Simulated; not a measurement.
Sg XII, 95 electrons, occupied as [Rn] 5f9 (the NIST ground configuration).

Calculated with a radial shooting solver on a logarithmic mesh with Libxc functionals: scalar-relativistic Kohn-Sham, BLYP, spin-polarised, spherical densities, finite nucleus; open shells are filled with parallel spins first (spin-orbit coupling, left out, can overturn this in heavy ions); Fermi nuclear charge, rms radius 5.97 fm (estimated from 0.836 A^(1/3) + 0.57 fm).

Energy parts (hartree):
total: -40420.4439
kinetic: 51220.4130
electron-nucleus: -104983.8097
Hartree: 13950.4532
exchange-correlation: -607.5004

Orbitals (lengths in bohr, moments of r in powers of bohr; <r^-3> diverges for s and p1/2):
1s down: occ. 1; eigenvalue (hartree) -6097.237
1s up: occ. 1; eigenvalue (hartree) -6097.237
2s up: occ. 1; eigenvalue (hartree) -1214.614
2s down: occ. 1; eigenvalue (hartree) -1214.612
2p up: occ. 3; eigenvalue (hartree) -948.4633; <r^-3> 89230
2p down: occ. 3; eigenvalue (hartree) -948.4612; <r^-3> 89230
3s up: occ. 1; eigenvalue (hartree) -325.7892
3s down: occ. 1; eigenvalue (hartree) -325.7446
3p up: occ. 3; eigenvalue (hartree) -254.1217; <r^-3> 22920
3p down: occ. 3; eigenvalue (hartree) -254.0728; <r^-3> 22930
3d up: occ. 5; eigenvalue (hartree) -205.3065; <r^-3> 2178
3d down: occ. 5; eigenvalue (hartree) -205.2672; <r^-3> 2179
4s up: occ. 1; eigenvalue (hartree) -95.26720
4s down: occ. 1; eigenvalue (hartree) -95.23879
4p up: occ. 3; eigenvalue (hartree) -71.99464; <r^-3> 6492
4p down: occ. 3; eigenvalue (hartree) -71.97138; <r^-3> 6490
4d up: occ. 5; eigenvalue (hartree) -53.39257; <r^-3> 577.3
4d down: occ. 5; eigenvalue (hartree) -53.36599; <r^-3> 577.2
4f up: occ. 7; eigenvalue (hartree) -35.35688; <r^-3> 134.9
4f down: occ. 7; eigenvalue (hartree) -35.31436; <r^-3> 134.9
5s up: occ. 1; eigenvalue (hartree) -28.66724
5s down: occ. 1; eigenvalue (hartree) -28.54280
5p up: occ. 3; eigenvalue (hartree) -20.99526; <r^-3> 1797
5p down: occ. 3; eigenvalue (hartree) -20.84306; <r^-3> 1806
5d up: occ. 5; eigenvalue (hartree) -14.31883; <r^-3> 141.0
5d down: occ. 5; eigenvalue (hartree) -14.15612; <r^-3> 141.4
6s up: occ. 1; eigenvalue (hartree) -9.84411
6s down: occ. 1; eigenvalue (hartree) -9.73369
5f up: occ. 7; eigenvalue (hartree) -8.04371; <r^-3> 24.01
5f down: occ. 2; eigenvalue (hartree) -7.88834; <r^-3> 23.88
6p up: occ. 3; eigenvalue (hartree) -7.55702; <r^-3> 435.8
6p down: occ. 3; eigenvalue (hartree) -7.48110; <r^-3> 426.2
6d up: occ. 0; eigenvalue (hartree) -5.49230; <r^-3> 30.13
6d down: occ. 0; eigenvalue (hartree) -5.44635; <r^-3> 29.43
7s up: occ. 0; eigenvalue (hartree) -4.79671
7s down: occ. 0; eigenvalue (hartree) -4.77046

The highest occupied level is 6p down at -203.57 eV. The spin density at the nucleus is -41.2 e/bohr^3 (1s 0.1, 2s -9.9, 3s -66.0, 4s 60.2, 5s -172.2, 6s 146.6).

The calculation behind this took 0.58 s on one thread (processor not recorded).
